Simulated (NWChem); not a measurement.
System: C4H6O; SMILES CC1=COC1

Input file for NWChem:

```
start job
memory heap 200 mb stack 900 mb global 1100 mb
geometry units angstroms
  C      0.003819    -1.958311     0.002989
  C     -0.043575    -0.480499     0.021797
  C     -0.945232     0.501883     0.187192
  O     -0.113657     1.589494     0.048835
  C      0.960012     0.634140    -0.146554
  H      0.674238    -2.359270     0.782304
  H      0.367331    -2.346893    -0.963671
  H     -0.996658    -2.381065     0.175852
  H     -2.014333     0.629039     0.376043
  H      1.414136     0.755957    -1.143401
  H      1.726877     0.743244     0.637529
end
basis spherical
  C library 6-31g*
  O library 6-31g*
  H library 6-31g*
end
dft
  xc hfexch
  iterations 150
end
driver
  maxiter 120
end
task dft optimize
task dft freq
```

The level has its own optimisation; frequencies are unscaled. Brackets give each atom's bonded neighbours.

What results follow from this input? (Hartree-Fock/6-31G* (spherical d).) Quantities: r C–C [C(CCC)–C(CHHH)] (Å); r C–H [C(CHHH)–H(C)] (Å); r C–C [C(CCC)–C(CHO)] (Å); r C–C [C(CCC)–C(CHHO)] (Å); highest harmonic frequency (cm⁻¹); lowest (cm⁻¹); zero-point energy (kcal/mol); dipole (D).


| Property | Value |
|---|---|
| r C–C [C(CCC)–C(CHHH)] (Å) | 1.489 |
| r C–H [C(CHHH)–H(C)] (Å) | 1.086 |
| r C–C [C(CCC)–C(CHO)] (Å) | 1.319 |
| r C–C [C(CCC)–C(CHHO)] (Å) | 1.514 |
| highest harmonic frequency (cm⁻¹) | 3430 |
| lowest (cm⁻¹) | 165 |
| zero-point energy (kcal/mol) | 61.6 |
| dipole (D) | 1.98 |
